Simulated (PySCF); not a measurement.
H7NO2Si2, SMILES N[Si](O)(O)[SiH3].

Geometry optimised at r2SCAN-D4/def2-SVP. This is a generated structure with no PubChem entry under its InChIKey; it may be hypothetical. The values are those of a single conformer.

Vertical ionisation energy (IE) and electron affinity (EA) in eV. Rows of orbital energies are one-electron estimates. Where ΔSCF, EOM or ADC give a negative EA the extra electron is unbound and the value depends on the basis.

```
level                                           IE     EA
--------------------------------------------  ----  -----
−ε(HOMO), −ε(LUMO), M06-2X/def2-TZVP (PySCF)  8.70  -1.04
−ε(HOMO), −ε(LUMO), PBE/def2-TZVP (PySCF)     6.17   0.38
```
